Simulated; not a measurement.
Pb3+, configuration [Xe] 4f14 5d10 6s1.

Calculated with a radial shooting solver on a logarithmic mesh with Libxc functionals: scalar-relativistic Kohn-Sham, RPBE, spin-polarised, spherical densities, point nucleus; open shells are filled with parallel spins first (spin-orbit coupling, left out, can overturn this in heavy ions).

Energy parts (hartree):
total: -20880.5820
kinetic: 23610.2242
electron-nucleus: -52059.9215
Hartree: 7955.3377
exchange-correlation: -386.2224

Orbitals (lengths in bohr, moments of r in powers of bohr; <r^-3> diverges for s and p1/2; r(max) is where P^2 peaks; r(90%) holds 90 % of the orbital's charge):
1s up: occ. 1; eigenvalue (hartree) -3240.201; r(max) 0.009836; r(90%) 0.0294; <r^2> 0.0003570
1s down: occ. 1; eigenvalue (hartree) -3240.200; r(max) 0.009836; r(90%) 0.0294; <r^2> 0.0003570
2s up: occ. 1; eigenvalue (hartree) -580.4076; r(max) 0.05713; r(90%) 0.105; <r^2> 0.005417
2s down: occ. 1; eigenvalue (hartree) -580.4071; r(max) 0.05713; r(90%) 0.105; <r^2> 0.005417
2p up: occ. 3; eigenvalue (hartree) -497.8624; r(max) 0.04761; r(90%) 0.100; <r^2> 0.004618; <r^-3> 29570
2p down: occ. 3; eigenvalue (hartree) -497.8620; r(max) 0.04761; r(90%) 0.100; <r^2> 0.004618; <r^-3> 29570
3s up: occ. 1; eigenvalue (hartree) -140.1310; r(max) 0.1611; r(90%) 0.256; <r^2> 0.03484
3s down: occ. 1; eigenvalue (hartree) -140.1303; r(max) 0.1611; r(90%) 0.256; <r^2> 0.03484
3p up: occ. 3; eigenvalue (hartree) -116.4689; r(max) 0.1613; r(90%) 0.264; <r^2> 0.03612; <r^-3> 6860
3p down: occ. 3; eigenvalue (hartree) -116.4682; r(max) 0.1613; r(90%) 0.264; <r^2> 0.03612; <r^-3> 6860
3d up: occ. 5; eigenvalue (hartree) -92.37617; r(max) 0.1314; r(90%) 0.248; <r^2> 0.02993; <r^-3> 832.6
3d down: occ. 5; eigenvalue (hartree) -92.37564; r(max) 0.1314; r(90%) 0.248; <r^2> 0.02993; <r^-3> 832.6
4s up: occ. 1; eigenvalue (hartree) -32.54489; r(max) 0.3622; r(90%) 0.550; <r^2> 0.1665
4s down: occ. 1; eigenvalue (hartree) -32.54390; r(max) 0.3622; r(90%) 0.550; <r^2> 0.1665
4p up: occ. 3; eigenvalue (hartree) -24.79277; r(max) 0.3824; r(90%) 0.594; <r^2> 0.1909; <r^-3> 1686
4p down: occ. 3; eigenvalue (hartree) -24.79162; r(max) 0.3824; r(90%) 0.594; <r^2> 0.1909; <r^-3> 1686
4d up: occ. 5; eigenvalue (hartree) -15.83029; r(max) 0.3884; r(90%) 0.641; <r^2> 0.2143; <r^-3> 181.0
4d down: occ. 5; eigenvalue (hartree) -15.82891; r(max) 0.3884; r(90%) 0.641; <r^2> 0.2142; <r^-3> 181.0
5s up: occ. 1; eigenvalue (hartree) -6.34769; r(max) 0.7889; r(90%) 1.22; <r^2> 0.8166
5s down: occ. 1; eigenvalue (hartree) -6.34556; r(max) 0.7891; r(90%) 1.21; <r^2> 0.8158
4f up: occ. 7; eigenvalue (hartree) -5.93559; r(max) 0.3499; r(90%) 0.720; <r^2> 0.2466; <r^-3> 36.71
4f down: occ. 7; eigenvalue (hartree) -5.93407; r(max) 0.3499; r(90%) 0.720; <r^2> 0.2466; <r^-3> 36.71
5p up: occ. 3; eigenvalue (hartree) -4.20562; r(max) 0.8822; r(90%) 1.41; <r^2> 1.076; <r^-3> 312.3
5p down: occ. 3; eigenvalue (hartree) -4.20190; r(max) 0.8822; r(90%) 1.41; <r^2> 1.072; <r^-3> 313.0
5d up: occ. 5; eigenvalue (hartree) -1.82105; r(max) 1.071; r(90%) 1.92; <r^2> 1.888; <r^-3> 21.63
5d down: occ. 5; eigenvalue (hartree) -1.80660; r(max) 1.068; r(90%) 1.91; <r^2> 1.862; <r^-3> 21.97
6s up: occ. 1; eigenvalue (hartree) -1.38949; r(max) 1.878; r(90%) 3.00; <r^2> 4.901
6s down: occ. 0; eigenvalue (hartree) -1.35322; r(max) 1.876; r(90%) 3.02; <r^2> 4.945

The highest occupied level is 6s up at -37.810 eV. Summed over all electrons, <r^2> = 39.42 bohr^2, which gives a Langevin (diamagnetic) susceptibility term of -31.2 x 10^-6 cm^3/mol. The density falls to 0.001 e/bohr^3 at r = 3.38 bohr. Spin moment in Bohr magnetons: 1.

The run behind this took 0.33 s (wall time) on one thread (processor not recorded).
